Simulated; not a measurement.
The numbers below are computed, except where a source is named.
Ionisation of the fermium ion Fm2+, [Rn] 5f12, to Fm3+, [Rn] 5f11, under several functionals. Dirac Kohn-Sham, spin-unpolarised, spherical densities, finite nucleus; open shells are shared between the two j in proportion to 2j + 1; a radial shooting solver on a logarithmic mesh with Libxc functionals.

functional                                      E(Fm2+) (hartree)  Exc (hartree)  IE (eV)  -e(HOMO) (eV)  <r> HOMO (bohr)  IE error (eV)
BLYP                                                  -34881.8858      -562.0169   26.660         18.472            1.137         +3.460
exchange-only PBE                                     -34874.1087      -554.1747   25.539         17.408            1.140         +2.339
LDA (Slater exchange, Perdew-Wang correlation)        -34863.5581      -543.5515   27.115         18.897            1.134         +3.915
Wu-Cohen GGA                                          -34878.4494      -558.5764   26.867         18.645            1.133         +3.667
XLYP                                                  -34883.4637      -563.6072   26.692         18.508            1.137         +3.492

NIST Atomic Spectra Database: 23.2 eV (semi-empirical). Closest: exchange-only PBE. The Delta-SCF values span 1.58 eV, the total energies 19.91 hartree. The highest occupied level is 5f7/2. Spin polarisation and multiplet splitting are left out, so open shells lie too high by an amount that depends on their filling. Sharing an open shell by 2j + 1 raises it above the true ground level by a part of the spin-orbit splitting, which enters the differences from NIST.

Beside tabulated values, note that spin-unpolarised runs miss the spin-polarisation part of the exchange energy of open shells.

Time and hardware: 10 timed runs behind this took 0.21 to 0.22 s of wall time each (median 0.21 s), on one thread (processor not recorded).
